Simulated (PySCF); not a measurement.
**C$_{9}$H$_{18}$: calculation and literature**

Molfile (atoms numbered from 1):
```
C9H18
     RDKit          3D

 27 27  0  0  0  0  0  0  0  0999 V2000
   -1.7059   -1.6163   -0.1047 C   0  0  0  0  0  0  0  0  0  0  0  0
   -1.2257   -0.1747    0.0898 C   0  0  0  0  0  0  0  0  0  0  0  0
   -2.0940    0.7478   -0.7712 C   0  0  0  0  0  0  0  0  0  0  0  0
   -1.3992    0.2109    1.5613 C   0  0  0  0  0  0  0  0  0  0  0  0
    0.2433   -0.0660   -0.3774 C   0  0  0  0  0  0  0  0  0  0  0  0
    1.2704   -0.9454    0.3434 C   0  0  0  0  0  0  0  0  0  0  0  0
    2.6296   -0.4224   -0.1386 C   0  0  0  0  0  0  0  0  0  0  0  0
    2.3891    1.0479   -0.5554 C   0  0  0  0  0  0  0  0  0  0  0  0
    0.9010    1.3153   -0.2958 C   0  0  0  0  0  0  0  0  0  0  0  0
   -1.1510   -2.3198    0.5342 H   0  0  0  0  0  0  0  0  0  0  0  0
   -1.5785   -1.9377   -1.1512 H   0  0  0  0  0  0  0  0  0  0  0  0
   -2.7742   -1.7097    0.1478 H   0  0  0  0  0  0  0  0  0  0  0  0
   -3.1593    0.6331   -0.5149 H   0  0  0  0  0  0  0  0  0  0  0  0
   -1.9791    0.5135   -1.8419 H   0  0  0  0  0  0  0  0  0  0  0  0
   -1.8299    1.8063   -0.6270 H   0  0  0  0  0  0  0  0  0  0  0  0
   -1.0950    1.2511    1.7526 H   0  0  0  0  0  0  0  0  0  0  0  0
   -0.8169   -0.4423    2.2288 H   0  0  0  0  0  0  0  0  0  0  0  0
   -2.4570    0.1193    1.8542 H   0  0  0  0  0  0  0  0  0  0  0  0
    0.2487   -0.3664   -1.4442 H   0  0  0  0  0  0  0  0  0  0  0  0
    1.1738   -0.8020    1.4326 H   0  0  0  0  0  0  0  0  0  0  0  0
    1.1381   -2.0197    0.1478 H   0  0  0  0  0  0  0  0  0  0  0  0
    3.4042   -0.5187    0.6369 H   0  0  0  0  0  0  0  0  0  0  0  0
    2.9807   -1.0118   -0.9999 H   0  0  0  0  0  0  0  0  0  0  0  0
    3.0334    1.7517   -0.0075 H   0  0  0  0  0  0  0  0  0  0  0  0
    2.6202    1.1858   -1.6231 H   0  0  0  0  0  0  0  0  0  0  0  0
    0.4736    2.0438   -1.0005 H   0  0  0  0  0  0  0  0  0  0  0  0
    0.7617    1.7278    0.7175 H   0  0  0  0  0  0  0  0  0  0  0  0
  1  2  1  0
  2  3  1  0
  2  4  1  0
  2  5  1  0
  5  6  1  0
  6  7  1  0
  7  8  1  0
  8  9  1  0
  9  5  1  0
  1 10  1  0
  1 11  1  0
  1 12  1  0
  3 13  1  0
  3 14  1  0
  3 15  1  0
  4 16  1  0
  4 17  1  0
  4 18  1  0
  5 19  1  0
  6 20  1  0
  6 21  1  0
  7 22  1  0
  7 23  1  0
  8 24  1  0
  8 25  1  0
  9 26  1  0
  9 27  1  0
M  END
```

What is known from experiment: δ 13C C5 50.3; C6/C9 26.5; C7/C8 25.1 ppm (measured; solution, not stated per compound (mostly CDCl3 or CCl4); Pretsch, Buehlmann, Badertscher, Structure Determination of Organic Compounds, 4th ed. (2009)).

Theory: PBE0-D3(BJ)/def2-SVP geometry, σ from GIAO-KT2/pcSseg-1, in PySCF 2.14 (gas phase, single conformer, one averaged value for each set of equivalent atoms, relativity neglected).

(1) How close does the calculation come?

(2) How far are the unscaled 13C shifts from the references?

Answers

(1) 
Reference values: measured (solution, not stated per compound (mostly CDCl3 or CCl4); Pretsch, Buehlmann, Badertscher, Structure Determination of Organic Compounds, 4th ed. (2009)).
```
atoms  quantity  reference  computed  computed, scaled
   C5     δ 13C       50.3      55.9              55.5
C6/C9     δ 13C       26.5      30.5              28.2
C7/C8     δ 13C       25.1      26.4              23.7
```

Computed shifts are σ(ref) − σ with the named reference compound (TMS for H and C) calculated as an isolated molecule at the same level. The measured values may be among those fitted. Empirical linear scaling, fitted to shifts measured mostly in CDCl3 for H and C (δ vs TMS): 13C (scatter 1.2 ppm rms, 2.4 ppm with the 5 outliers that the fit left out). A few per cent of atoms miss by over 2 rms, more outside the fitted compound classes.

(2) Mean signed difference +3.63 ppm, mean absolute 3.63 ppm over 3 comparisons; the largest is +5.6 ppm at C5 (sp3 CH in a ring).

The carbons averaged at δ 29.3 differ by 12 ppm in this conformer.

Time and hardware: the KT2/pcSseg-1 NMR shielding run behind this (27 atoms in its input) took 2.3 min on one thread (processor not recorded).
